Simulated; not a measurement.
Stepwise reaction of `[CH3][Sc]([CH3])[OH]` with water, as a gas-phase model of exchange steps in deposition or etching. ΔE in kJ/mol.

Program: an electronic-structure code. Geometries: PBE0-D4/def2-TZVP. ΔE: electronic, gas phase. CBS: MP2 limit from def2 TZ/QZ plus the TZ coupled-cluster correction, frozen cores. This one scheme is used for every species. DFT in def2-TZVPP. B3LYP here is the variant with VWN-RPA as its local correlation; programs differ in this. For Sc outer-core shells are correlated without core-valence functions, which leaves a few kJ/mol of doubt a bond. Scalar relativity is left out up to krypton. One conformer a species, not always the lowest.

```
step                                                    reaction  PBE-D4  B3LYP-D4  ωB97M-V  CCSD(T)/CBS
   1  `[CH3][Sc]([CH3])[OH]` + H₂O → `[CH3][Sc]([OH])[OH]` + CH₄  -203.2    -210.6   -204.4       -200.8
   2    `[CH3][Sc]([OH])[OH]` + H₂O → `[OH][Sc]([OH])[OH]` + CH₄  -193.5    -200.9   -194.2       -190.2
```

Question: By hand: ΔE of the 2 steps together at CCSD(T)/CBS.

Answer: (-200.8) + (-190.2) = -391.0 kJ/mol, or -195.5 kJ/mol a step.

In ΔE each step is higher than the one before. All are downhill at CCSD(T)/CBS. PBE-D4 differs from CCSD(T)/CBS by -3.3 to -2.4 kJ/mol a step. Isolated molecules leave out the surface, adducts and barriers. Largest T1 diagnostic: 0.016.

Wall times of runs on species here (3 to 11 atoms): PBE-D4/def2-TZVPP single point (5 runs), 0.25 to 2.5 s each; B3LYP-D4/def2-TZVPP single point (5 runs), 0.25 to 4.2 s each; PBE0-D4/def2-TZVP relaxation (5 runs), 0.8 to 23 s each; CCSD(T)/def2-TZVPP single point (5 runs), 0.3 s to 2.4 min each. They ran on 2 to 4 threads of Arm Neoverse V1 or Arm Neoverse V2 (where recorded). Some hosts were shared, and the program was a development build.
